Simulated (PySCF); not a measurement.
Someone meant to run M062X/6-31G, TDA in PySCF on HFGeS (SMILES [F][Ge][SH]), singlet, at a GFN2-xTB geometry.

PySCF was given this input:
```python
from pyscf import gto, scf, dft, tdscf

mol = gto.Mole()
mol.atom = '''
    Ge    0.45397530   -0.05997686    0.50294425
    F     0.81670055    1.51766545   -0.30402619
    S    -1.27401714   -0.62291104   -0.82305909
    H    -1.49324048   -1.77315291   -0.18903476
'''
mol.basis = '6-31g'
mol.verbose = 4
mol.build()

mf = dft.RKS(mol)
mf.xc = 'm062x'
mf.max_cycle = 2
mf.kernel()
td = mf.TDA()
td.nstates = 5
td.kernel()
td.analyze()
```

It wrote (shortened):

```
      27 -> 30       -0.13741
      29 -> 30       -0.68902
Excited State   2:      2.72969 eV    454.21 nm  f=0.0151
      26 -> 30        0.12516
      28 -> 30       -0.58793
      29 -> 31       -0.33540
Excited State   3:      2.77376 eV    446.99 nm  f=0.0074
      25 -> 30       -0.28988
      27 -> 30        0.63304
Excited State   4:      3.73703 eV    331.77 nm  f=0.0002
      25 -> 30        0.63014
      27 -> 30        0.27318
      29 -> 30       -0.11371
Excited State   5:      3.82858 eV    323.84 nm  f=0.0126
      26 -> 30        0.12253
      27 -> 31       -0.22842
      27 -> 32        0.14074
      28 -> 30        0.21443
      29 -> 31       -0.41334
      29 -> 32        0.38481
      29 -> 33       -0.14810

** Transition electric dipole moments (AU) **
state          X           Y           Z        Dip. S.      Osc.
  1         0.1383     -0.1021     -0.1370      0.0483      0.0012
  2        -0.3424     -0.3107     -0.1132      0.2265      0.0151
  3         0.2075     -0.1542     -0.2066      0.1095      0.0074
  4         0.0285     -0.0212     -0.0288      0.0021      0.0002
  5         0.1925      0.3104     -0.0371      0.1348      0.0126

** Transition velocity dipole moments (imaginary part, AU) **
state          X           Y           Z        Dip. S.      Osc.
  1        -0.0088      0.0065      0.0087      0.0002      0.0034
  2         0.0234      0.0714     -0.0298      0.0065      0.0434
  3        -0.0344      0.0256      0.0341      0.0030      0.0196
  4         0.0083     -0.0062     -0.0083      0.0002      0.0009
  5        -0.1082     -0.0414     -0.0788      0.0196      0.0931

** Transition magnetic dipole moments (imaginary part, AU) **
state          X           Y           Z
  1        -0.3266     -0.7604      0.2355
  2         0.2021     -0.1453     -0.1962
  3        -0.9688     -0.4707     -0.6294
  4         0.1939     -0.9159      0.8766
  5         0.1110     -0.0821     -0.1096
```

Question: Why isn't this the intended calculation, and what should change?

Answer: The response ran on an unconverged SCF. The run doesn't converge: `WARN: Ground state SCF is not converged`. Mend: converge the SCF first.
```diff
 mf.xc = 'm062x'
-mf.max_cycle = 2
 mf.kernel()
```
The mended run converges to -2575.22111 Eh.
